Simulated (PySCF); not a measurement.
AtN: frontier orbitals

PBE at R = 2.106 Å; At aug-cc-pVDZ-PP with ECP60, N aug-cc-pVDZ; scalar-relativistic core potentials (PySCF 2.14). State: ³Σ⁻ (triplet), unpaired electrons π ↑↑. Only the outer orbitals are listed, counted within each symmetry, core potentials removing the inner ones.

```csv
spin,orbital,occ.,ε (eV),on At (%),main shells (%)
α,5σ,1,-21.48,51,"51 At s, 44 N s"
α,6σ,1,-17.85,45,"56 N s, 43 At s"
α,7σ,1,-9.00,40,"53 N p, 38 At p"
α,3π,1,-8.42,40,"60 N p, 39 At p"
α,3π,1,-8.42,40,"60 N p, 39 At p"
α,4π,1,-6.14,62,"60 At p, 39 N p"
α,4π,1,-6.14,62,"60 At p, 39 N p"
α,8σ,0,-3.11,72,"65 At p, 36 N p"
β,5σ,1,-20.74,74,"74 At s, 21 N s"
β,6σ,1,-16.11,26,"74 N s, 22 At s"
β,7σ,1,-8.27,44,"45 N p, 42 At p, 10 N s"
β,3π,1,-7.35,83,"82 At p, 16 N p"
β,3π,1,-7.35,83,"82 At p, 16 N p"
β,4π,0,-4.09,21,"80 N p, 17 At p"
β,4π,0,-4.09,21,"80 N p, 17 At p"
β,8σ,0,-2.52,67,"59 At p, 41 N p"
```

Question: Which are the highest filled and the lowest empty level, where do they sit, and how wide is the gap?

Answer: Highest filled α 4π at -6.14 eV (in %: 60 At p, 39 N p); lowest empty β 4π at -4.09 eV (in %: 80 N p, 17 At p); the gap at PBE is 2.05 eV. Both belong to one degenerate shell, split only by its one-sided filling, so this is no excitation gap.

```json
{
 "bond order (Mayer)": "1.38",
 "⟨S²⟩": "2.011",
 "charge on At (Mulliken, basis-dependent)": "0.52",
 "charge on At (Löwdin, basis-dependent)": "0.58",
 "dipole moment (positive dipole means At(−)N(+))": "-2.09 D",
 "polarisability along the bond": "66.4 bohr³",
 "polarisability across the bond": "41.1 bohr³"
}
```

Spin–orbit coupling is left out, which matters for elements this heavy, above all for dissociation energies. The state was picked by a PBE0 search and need not be the measured ground state.
